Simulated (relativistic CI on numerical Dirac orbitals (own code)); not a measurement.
## One change at a time: Bk⁵⁷⁺

Base calculation: Dirac-Coulomb-Breit CI, orbitals from a KLI potential per configuration, model QED (radiative potential, 1s self-energy scaled to tabulated hydrogen-like ionisation energies), unscaled Slater integrals.

CI space (outside the closed core [Ar] 3d10): 4s2 4p6 4d4, 4s2 4p6 4d3 4f, 4s2 4p5 4d5, 4s 4p6 4d5, 4s 4p6 4d4 4f, 4s2 4p6 4d3 5s, 4s2 4p6 4d3 5d, 4s2 4p6 4d3 5g, 4p6 4d6, 4p5 4d7, 4s2 4p6 4d2 5s2, 4s2 4p6 4d 4f 5s2, 4s 4p6 4d2 4f 5s2, 4s2 4p6 4d 5s2 5d. Double excitations out of closed p, d and f shells are left out; levels of such configurations are missing from the list, as are those of other unlisted configurations, and high levels can miss mixing partners.

Variants: (1) valence Slater integrals scaled by 0.9; (2) one mean potential for all configurations. Shifts of the energy above 4s2 4p6 4d4 3P_0, in cm⁻¹, for the lowest level and the first level of each name with at least 55 % of one term (blank where a level changes its place among those of its configuration and J or its character, or is not in the variant):

```csv
Level,Base,Δ(1),Δ(2)
4s2 4p6 4d4 3P_0,0,0,0
4s2 4p6 4d4 5D_0,1183261,+4992,+39
4s2 4p6 4d4 3H_5,1228661,-206,+38
4s2 4p6 4d4 1I_6,1245970,-2133,+38
4s2 4p6 4d4 1S_0,1515454,-26552,+35
4s2 4p6 4d4 3G_5,1854448,-842,+57
4s2 4p6 4d4 3H_6,1858836,-1609,+57
4s2 4p6 4d4 3P_1,1971058,-12053,+54
4s2 4p6 4d4 1G_4,1976744,-13157,+55
```

At this charge energies of transitions that change n are usually good to better than 1 %, and those within a shell (Δn = 0) to a few per cent.

Ionisation energy from the two ground configurations alone: base 3629.62 eV. The NIST ASD value (theoretical) is 3630 eV.

LS names give the leading component of a level, which can be under half, so a name can repeat, a term be missing and a line seem to break the LS rules.

Cost: 3 timed runs behind this took 1.3 to 1.6 s of wall time each, on one thread of Arm Neoverse V1. The hosts were shared with other jobs.
